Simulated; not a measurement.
Ga(H)(OH)2(SH2) (GaH5O2S), SMILES S.[OH][GaH][OH] (of its parts, which are bonded in the computed structure), neutral, multiplicity 1.

The structure is a stationary point at B3LYP-D3(BJ)/def2-SVP. The structure was generated by enumeration; whether it is a known compound was not checked. The values are those of a single conformer.

Two levels are set side by side: PBE/def2-SVPD and PBE0/def2-SVPD. Energy differences of separate SCF runs at the same geometry; the states with an electron removed or added have multiplicity 2 and 2. Differences are taken from unrounded values.

```tsv
quantity	PBE0
vertical ionisation energy (eV)	10.04
vertical singlet–triplet gap (eV)	6.10
```

Q: What does PBE give, and how far is it from PBE0? (An estimate is asked for; the answer gives what the named calculation found.)

A: 
```json
[
 {"quantity": "vertical ionisation energy (eV)", "PBE": "9.51", "PBE minus PBE0": "-0.53"},
 {"quantity": "vertical singlet–triplet gap (eV)", "PBE": "5.60", "PBE minus PBE0": "-0.51"}
]
```
